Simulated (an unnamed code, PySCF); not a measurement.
Al2(mu-H)2(F)4 (Al₂F₄H₂), SMILES [F][AlH][F].[F][AlH][F] (of the two monomers; the molecule is their bridged dimer), neutral, multiplicity 1. Atoms are numbered in the order given.

```xyz
8

Al     1.2694    -0.0057     0.0000
Al    -1.2694     0.0057     0.0000
H     -0.0053    -1.1712     0.0000
F      2.0517    -0.0092     1.4561
F      2.0517    -0.0092    -1.4561
H      0.0053     1.1712     0.0000
F     -2.0517     0.0092     1.4561
F     -2.0517     0.0092    -1.4561
```
Charge 0, spin multiplicity 1.

Geometry: B3LYP-D3(BJ)/def2-SVP. The isomer is the one that the SMILES or the coordinates give; other isomers of the formula were not compared.

Two levels are set side by side: PBE-D3(BJ)/def2-SVP (unnamed code) and B3LYP-D3(BJ)/def2-SVP (unnamed code). Each level has its own optimised geometry; the coordinates shown are those of the second. Frequencies come from the Hessian of PySCF at each geometry. Differences are taken from unrounded values.

```csv
quantity,B3LYP-D3(BJ),PBE-D3(BJ),PBE-D3(BJ) minus B3LYP-D3(BJ)
mean bond length (Å),1.784,1.799,0.014
bond Al1–Al2 (Å),2.539,2.545,0.006
bond Al1–F4 (Å),1.653,1.665,0.013
bond Al1–F5 (Å),1.653,1.665,0.013
bond Al2–F7 (Å),1.653,1.665,0.013
bond Al2–F8 (Å),1.653,1.665,0.013
bond Al1–H3 (Å),1.727,1.745,0.018
bond Al1–H6 (Å),1.727,1.745,0.018
bond Al2–H3 (Å),1.727,1.745,0.018
bond Al2–H6 (Å),1.727,1.745,0.018
highest harmonic wavenumber (cm⁻¹),1598,1539,-59
mean harmonic wavenumber (cm⁻¹),698,673,-25
zero-point energy (kcal/mol),17.96,17.31,-0.65
```

GGA bonds tend to be longer and softer than those of functionals with exact exchange. Differences between two approximate levels are no errors against the true value.
